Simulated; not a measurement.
All-electron atom: Tm29+ in [Kr] 4d4.

All-electron calculation, non-relativistic Kohn-Sham, LDA (Slater exchange, Perdew-Wang correlation), spin-unpolarised, spherical densities, point nucleus; relativity is left out, which matters for an element this heavy. Program: a radial shooting solver on a logarithmic mesh with Libxc functionals.

Energy parts (hartree):
part                       energy
total                 -12513.9831
kinetic                12510.4481
electron-nucleus      -28132.4129
Hartree                 3331.4640
exchange-correlation    -223.4823

Orbitals (lengths in bohr, moments of r in powers of bohr; <r^-3> diverges for s and p1/2; r(90%) holds 90 % of the orbital's charge):
orbital  occ.  eigenvalue (hartree)  r(90%)  <1/r>  <r^-3>
1s          2             -2061.230  0.0391  68.41       -
2s          2             -365.9939   0.143  15.98       -
2p          6             -351.4465   0.127  16.01   11360
3s          2             -110.9226   0.345  6.143       -
3p          6             -104.3694   0.336  6.091    2420
3d         10             -92.21273   0.308  5.998   420.8
4s          2             -47.50451   0.687  2.922       -
4p          6             -44.73221   0.693  2.864   703.9
4d          4             -39.77943   0.700  2.748   115.3

The highest occupied level is 4d at -1082.5 eV. For comparison, the ionisation energy in NIST's Atomic Spectra Database is 1110 eV (theoretical). In exact Kohn-Sham theory the highest level is minus the ionisation energy, but local and semilocal functionals leave it too shallow, through self-interaction and a potential that decays too fast; potentials with the right tail come closer. Virial ratio -V/T = 2.00028. The electron density at the nucleus is 2.344e+05 e/bohr^3. The density falls to 0.001 e/bohr^3 at r = 1.26 bohr.

Beside tabulated values, note that spin-unpolarised runs miss the spin-polarisation part of the exchange energy of open shells.

The run behind this needed 0.09 s (wall time) on one thread (processor not recorded).
